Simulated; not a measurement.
Starting geometry of a relaxation: YF3 (intended: SMILES [F][Y]([F])[F]), positions of Y1 and F2 exchanged.

```xyz
4

Y     -1.4645    -0.8080     0.2644
F      0.1157    -0.2340    -0.5776
F     -0.0504     1.6406    -0.4447
F      1.3992    -0.5985     0.7579
```
Charge 0, spin multiplicity 1.

Problem. Describe the outcome of relaxing it with PBE0/def2-TZVP with def2 ECPs, restricted.

Solution. After 15 energy evaluations the energy has fallen by 1195.4 kJ/mol and the intended bonds are there. The end point (D3h): minimum.

Final geometry:
Distances (Å): Y1–F2 1.997, Y1–F3 1.997, Y1–F4 1.997; angles (°): F2–Y1–F3 120.0, F2–Y1–F4 120.0, F3–Y1–F4 120.0.

Bonds are judged by distance (1.2 times the sum of covalent radii, 1.32 for bridging hydrogen, 1.5 where pieces are held stiffly; atoms across a flat four-ring of two O, N, S or halogen bridges, and doubly bridged s-block atoms, are not joined).
